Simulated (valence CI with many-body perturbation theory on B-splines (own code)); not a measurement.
# Ladder of approximations for Cn41+

Computed by valence CI with perturbative core correlation (CI+MBPT): three valence electrons over a frozen Dirac-Fock core [Xe] 4f14, radial functions for each j: 9 s, 9 p, 10 d, 8 f, 5 g, 3 h, 1 i, with the one-electron correlation potential Σ1 (screened to all orders), the two-electron term Σ2, the three-electron term Σ3, Breit, model QED; selected single and double excitations, second order for the rest (own B-spline code, finite nucleus).

No measured spectrum was set against this ion. As an estimate, large intervals hold to a few tenths of a per cent, small ones and those within an open d or f shell to about a per cent. The list stops below the first excitations out of the core. Only levels of the ground parity were solved; by the run's estimate the other parity begins above the list, which can be wrong where configurations are misplaced. The start configuration was taken from a lighter ion of the sequence.

Each rung adds one term. CI alone is the Dirac-Coulomb CI over the frozen core; QED comes last and gives the full result, which names the levels. Energies are above (5d3/2^3) J=3/2 on the same rung, in cm⁻¹.

Levels are named by their leading jj configuration (3d3/2^4 stands for four electrons in 3d with j = 3/2), which in mixed levels can hold well under half, so a name can repeat and another be missing. Letters in brackets count levels of one name in rising energy.

```
                    Level  CI alone     Σ1     Σ2    Σ3   Breit    QED     Full
(5d3/2^2 5d5/2) J=5/2 [a]    305811  +2257   +800   +59   -4386   +685   305226
    (5d3/2^2 5d5/2) J=3/2    319430  +2248   +375  +229   -4261   +682   318702
    (5d3/2^2 5d5/2) J=9/2    336517  +2278  -1314   +40   -4880   +684   333325
    (5d3/2^2 5d5/2) J=1/2    334466  +2254   +172  +188   -4329   +684   333434
    (5d3/2^2 5d5/2) J=7/2    336527  +2284   -663  -125   -4725   +688   333986
(5d3/2^2 5d5/2) J=5/2 [b]    398512  +2291  -1336  -332   -4340   +693   395488
(5d3/2 5d5/2^2) J=7/2 [a]    634807  +4503  +1649   +47   -8795  +1369   633579
    (5d3/2 5d5/2^2) J=9/2    650772  +4528   +582   +78   -9111  +1373   648222
(5d3/2 5d5/2^2) J=3/2 [a]    658439  +4503  +2172   -77   -8540  +1370   657868
    (5d3/2 5d5/2^2) J=1/2    666525  +4512  +1857   +70   -8615  +1373   665720
(5d3/2 5d5/2^2) J=5/2 [a]    668940  +4493   +499  -276   -8609  +1366   666413
   (5d3/2 5d5/2^2) J=11/2    677645  +4542  -1162   -39   -9385  +1372   672974
(5d3/2 5d5/2^2) J=7/2 [b]    697160  +4524   -591  -284   -8936  +1370   693243
(5d3/2 5d5/2^2) J=5/2 [b]    696822  +4540   +117  -361   -8790  +1377   693705
(5d3/2 5d5/2^2) J=3/2 [b]    747591  +4530  +1485  -594   -8486  +1377   745904
          (5d5/2^3) J=9/2    978539  +6766  +2464   -70  -13280  +2060   976480
          (5d5/2^3) J=3/2   1009800  +6752  +2936  -306  -12885  +2059  1008360
          (5d5/2^3) J=5/2   1035380  +6739  +3881  -597  -12806  +2055  1034650
```

The middle columns are the shifts that each term adds.

How does the ionisation energy move along the ladder, and which term matters most?

CI alone 1533.1, + Σ1 1535.9, + Σ2 1537.3, + Σ3 1537.3, + Breit 1535.9, + QED 1536.0 eV. The largest step is Σ1, 2.7 eV.

Cost: the run behind this needed 2 min on one thread of AMD EPYC 7R43 (Zen 3). The host was shared, so the time is rough.
